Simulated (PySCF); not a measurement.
CH3, charge +1, singlet, geometry from GFN2-xTB (a state made from the parent by changing its charge); R2SCAN/def2-SVP (PySCF).

The PySCF input:
```python
from pyscf import gto, scf, dft

mol = gto.Mole()
mol.atom = '''
    C     0.00000000    0.00000000    0.00000000
    H     1.08014530   -0.22160089    0.00160170
    H    -0.73197963   -0.82463006   -0.00380554
    H    -0.34816567    1.04623095    0.00220384
'''
mol.basis = 'def2-svp'
mol.charge = 1
mol.verbose = 5
mol.build()

mf = dft.RKS(mol)
mf.xc = 'r2scan'
mf.grids.level = 4
mf.kernel()
```

What the program printed (banner, timings and long lists left out):

```
PySCF version 2.14.0

[INPUT] verbose = 5
[INPUT] max_memory = 4000
[INPUT] num. atoms = 4
[INPUT] num. electrons = 8
[INPUT] charge = 1
[INPUT] spin (= nelec alpha-beta = 2S) = 0
[INPUT] symmetry False subgroup None
[INPUT] Mole.unit = angstrom
[INPUT] Symbol           X                Y                Z      unit          X                Y                Z       unit  Magmom
[...]
[INPUT] ---------------- BASIS SET ----------------
[INPUT] l, kappa, [nprim/nctr], expnt,             c_1 c_2 ...
[INPUT] H
[...]
                                1.9622572         0.13796524
                                0.44453796        0.47831935
[...]
[INPUT] C
[...]
                                186.29004992      0.040638409211
                                42.251176346      0.18025593888
                                11.676557932      0.46315121755
                                3.5930506482      0.44087173314
[...]
                                2.0103545142      0.21117025112
                                0.54771004707     0.51328172114
[...]
nuclear repulsion = 9.46974120628071
number of shells = 15
number of NR pGTOs = 45
number of NR cGTOs = 29
basis = def2-svp
ecp = {}

******** <class 'pyscf.dft.rks.RKS'> ********
method = RKS
initial guess = minao
damping factor = 0
level_shift factor = 0
DIIS = <class 'pyscf.scf.diis.CDIIS'>
diis_start_cycle = 1
diis_space = 8
diis_damp = 0
SCF conv_tol = 1e-09
SCF conv_tol_grad = None
SCF max_cycles = 50
direct_scf = True
direct_scf_tol = 1e-13
XC library pyscf.dft.libxc version 7.1.2
    S. Lehtola, C. Steigemann, M. J. T. Oliveira, and M. A. L. Marques,  SoftwareX 7, 1–5 (2018)
XC functionals = r2scan
    J. W. Furness, A. D. Kaplan, J. Ning, J. P. Perdew, and J. Sun,  J. Phys. Chem. Lett. 11, 8208–8215 (2020)
    J. W. Furness, A. D. Kaplan, J. Ning, J. P. Perdew, and J. Sun,  J. Phys. Chem. Lett. 11, 9248–9248 (2020)
    J. W. Furness, A. D. Kaplan, J. Ning, J. P. Perdew, and J. Sun,  J. Phys. Chem. Lett. 11, 8208–8215 (2020)
    J. W. Furness, A. D. Kaplan, J. Ning, J. P. Perdew, and J. Sun,  J. Phys. Chem. Lett. 11, 9248–9248 (2020)
radial grids:
    Treutler-Ahlrichs [JCP 102, 346 (1995); DOI:10.1063/1.469408] (M4) radial grids

becke partition: Becke, JCP 88, 2547 (1988); DOI:10.1063/1.454033
pruning grids: <function nwchem_prune>
grids dens level: 4
symmetrized grids: False
atomic radii adjust function: <function treutler_atomic_radii_adjust>
small_rho_cutoff = 0
Set gradient conv threshold to 3.16228e-05
Initial guess from minao.
atom C rad-grids = 90, ang-grids = [ 50  50  50  50  50  50  50  50  50  50  50  50  50  50  50  50  50  50
  50  50  50  50  50  50  50  50  50  86  86  86  86  86  86  86  86  86
  86  86 434 434 434 434 434 434 434 434 590 590 590 590 590 590 590 590
 590 590 590 590 590 590 590 590 590 590 590 590 590 590 590 590 434 434
 434 434 434 434 434 434 434 434 434 434 434 434 434 434 434 434 434 434]
atom H rad-grids = 60, ang-grids = [ 50  50  50  50  50  50  50  50  50  50  50  50  50  50  50  50  50  50
  86  86  86  86  86 350 350 350 350 350 434 434 434 434 434 434 434 434
 434 434 434 434 434 434 434 434 434 350 350 350 350 350 350 350 350 350
 350 350 350 350 350 350]
tot_boxes 1296, boxes in each direction [10 10  7]
Padding 4 grids
tot grids = 75736
nelec by numeric integration = 8.995307413700143
E1 = -70.5335987013185  E2 = 21.49874328801004  Ecoul = 27.819670914867896  Exc = -6.320927626857855
init E= -39.5651142070277
cond(S) = 183.18581526690593
[...]
  mo_energy =
[-10.10964387  -0.69176238  -0.44356455  -0.4435644   -0.21318891
   0.05111375   0.1131651    0.11316545   0.40740388   0.40740469
   0.43955153   0.47907967   0.61517485   0.64858161   0.64858249
   1.14028046   1.14028061   1.42594832   1.55971957   1.55971983
   1.7048459    1.78405002   2.18480768   2.18480818   2.18506794
   2.18506822   2.79916874   2.87323589   2.87323592]
nelec by numeric integration = 7.999999995137581
E1 = -67.08907707682198  E2 = 18.229413193412526  Ecoul = 24.25068808764692  Exc = -6.021274894234395
cycle= 1 E= -39.3899226771287  delta_E= 0.175  |g|= 0.242  |ddm|= 1.61
[...]
  mo_energy =
[-10.68352619  -1.06081317  -0.80330938  -0.80330904  -0.57661871
  -0.20277999  -0.15629192  -0.15629149   0.1240397    0.12404027
   0.15578202   0.1576206    0.35342849   0.36736252   0.36736506
   0.77535981   0.77536024   1.1063219    1.23256505   1.23256777
   1.38609836   1.42103549   1.80454936   1.80454961   1.85410881
   1.85411035   2.4435792    2.49385435   2.49385476]
nelec by numeric integration = 7.999999995877796
E1 = -68.21536978355994  E2 = 19.349215800299394  Ecoul = 25.52891947632169  Exc = -6.179703676022296
cycle= 2 E= -39.3964127769798  delta_E= -0.00649  |g|= 0.221  |ddm|= 0.454
[...]
  mo_energy =
[-10.52048579  -1.00352732  -0.75233823  -0.75233724  -0.51376501
  -0.17298653  -0.12092803  -0.12092644   0.15355931   0.15355976
   0.18204394   0.2059475    0.3888235    0.40907569   0.40907885
   0.81558156   0.81558207   1.13048846   1.26670176   1.26670493
   1.41079747   1.47475485   1.85247286   1.85247371   1.89129077
   1.8912916    2.49024589   2.55094302   2.55094465]
nelec by numeric integration = 7.999999995656997
E1 = -67.73356892946951  E2 = 18.85372531043718  Ecoul = 24.96950530394441  Exc = -6.1157799935072275
cycle= 3 E= -39.4101024127516  delta_E= -0.0137  |g|= 0.00606  |ddm|= 0.204
[...]
  mo_energy =
[-10.51614725  -0.99812583  -0.74688136  -0.74688106  -0.50920925
  -0.16701041  -0.11463482  -0.11463372   0.15844273   0.15844383
   0.18622627   0.20976997   0.39592667   0.41673373   0.41673725
   0.82024649   0.8202473    1.13470047   1.27133668   1.27134027
   1.41483122   1.47962269   1.85689169   1.85689313   1.89635174
   1.89635306   2.49545859   2.55603659   2.55603771]
nelec by numeric integration = 7.999999995568884
E1 = -67.72366560509145  E2 = 18.843811320892268  Ecoul = 24.957755091214985  Exc = -6.113943770322717
cycle= 4 E= -39.4101130779185  delta_E= -1.07e-05  |g|= 0.000494  |ddm|= 0.00992
[...]
  mo_energy =
[-10.51594847  -0.99810384  -0.74686461  -0.74686428  -0.50917052
  -0.16673099  -0.11437023  -0.11436989   0.15849215   0.1584932
   0.18618932   0.20982701   0.39619511   0.41701334   0.41701421
   0.82029157   0.82029224   1.13470453   1.27134042   1.27134399
   1.41482958   1.47965353   1.85693285   1.8569343    1.89635997
   1.89636103   2.49549734   2.5560839    2.55608506]
nelec by numeric integration = 7.999999995562006
E1 = -67.7233125350675  E2 = 18.843458159157734  Ecoul = 24.957374965184304  Exc = -6.113916806026568
cycle= 5 E= -39.4101131696291  delta_E= -9.17e-08  |g|= 2.16e-05  |ddm|= 0.00165
[...]
  mo_energy =
[-10.51595347  -0.99810067  -0.74686097  -0.74686066  -0.5091682
  -0.16671693  -0.1143593   -0.11435904   0.15849953   0.15850057
   0.18619191   0.20982891   0.39618818   0.41700882   0.4170091
   0.82029339   0.82029414   1.13470871   1.27134358   1.27134715
   1.41483277   1.47965739   1.85693551   1.85693698   1.89636357
   1.89636458   2.49550428   2.5560884    2.55608954]
nelec by numeric integration = 7.999999995561713
E1 = -67.72335614455548  E2 = 18.843501768382122  Ecoul = 24.95742551967598  Exc = -6.113923751293858
cycle= 6 E= -39.4101131698926  delta_E= -2.64e-10  |g|= 1.11e-06  |ddm|= 8.46e-05
[...]
  mo_energy =
[-10.51595357  -0.9981007   -0.74686104  -0.74686073  -0.50916816
  -0.16671683  -0.11435936  -0.11435908   0.15849938   0.15850041
   0.18619163   0.20982884   0.39618703   0.41700776   0.41700803
   0.82029341   0.82029412   1.13470868   1.27134355   1.27134712
   1.41483274   1.47965755   1.85693566   1.85693711   1.89636356
   1.89636457   2.49550461   2.55608867   2.5560898 ]
nelec by numeric integration = 7.999999995561702
E1 = -67.72335463579022  E2 = 18.84350025961635  Ecoul = 24.957423920287347  Exc = -6.113923660670997
Extra cycle  E= -39.4101131698932  delta_E= -5.12e-13  |g|= 3.89e-07  |ddm|= 3.41e-06
converged SCF energy = -39.4101131698932
```
